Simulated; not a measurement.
C3H9AlO⁺, that is AlH2(OiPr) with one electron fewer, relaxed as a doublet with UKS r2SCAN-D4/def2-SVP, starting from the r2SCAN-D4/def2-SVP geometry of the neutral singlet. Force threshold 0.02 eV/Å.

Start:

```tsv
atom	x (Å)	y (Å)	z (Å)
Al1	1.814	0.925	1.225
H2	3.386	0.928	1.396
H3	0.829	1.807	2.109
O4	1.220	-0.110	0.012
C5	0.004	-0.520	-0.573
C6	-0.693	0.663	-1.236
C7	-0.883	-1.204	0.460
H8	0.258	-1.259	-1.359
H9	-0.986	1.410	-0.478
H10	-1.602	0.344	-1.770
H11	-0.020	1.148	-1.961
H12	-0.346	-2.040	0.933
H13	-1.180	-0.489	1.246
H14	-1.801	-1.603	-0.002
```

| step | energy (eV) | largest force component (eV/Å) | SCF passes |
| --- | --- | --- | --- |
| 1 | -11883.5453 | 1.055 | 23 |
| 2 | -11883.7251 | 0.852 | 28 |
| 3 | -11883.8171 | 0.468 | 27 |
| 4 | -11883.8404 | 0.580 | 23 |
| 5 | -11883.8599 | 0.251 | 23 |
| 6 | -11883.8715 | 0.150 | 22 |
| 7 | -11883.8755 | 0.208 | 22 |
| 8 (rejected) | -11883.8641 | 0.292 | 23 |
| 9 | -11883.8844 | 0.108 | 24 |
| 10 | -11883.8873 | 0.086 | 24 |
| 11 | -11883.8881 | 0.032 | 24 |
| 12 | -11883.8884 | 0.029 | 24 |
| 13 | -11883.8885 | 0.020 | 25 |
| 14 | -11883.8886 | 0.010 | 18 |

Force components are those of the run's own axes.

End:

```xyz
14

Al    2.086    1.013    1.358
H     3.566    0.591    1.032
H     1.345    1.979    2.369
O     0.902    0.226    0.349
C    -0.096   -0.340   -0.389
C    -0.784    0.647   -1.321
C    -0.980   -1.276    0.425
H     0.487   -1.038   -1.085
H    -1.382    1.346   -0.710
H    -1.456    0.112   -2.006
H    -0.059    1.226   -1.911
H    -0.388   -1.993    1.011
H    -1.586   -0.665    1.118
H    -1.656   -1.829   -0.241
```

By distances, no bond broke or formed. The bond that changes most is O4–C5, from 1.41 to 1.36 Å (atoms count from 1).

No frequencies were taken in this run, so the end may be a saddle point.

Hardware: 2 threads of AMD EPYC 7R13 on a shared host. Wall time 43 s.
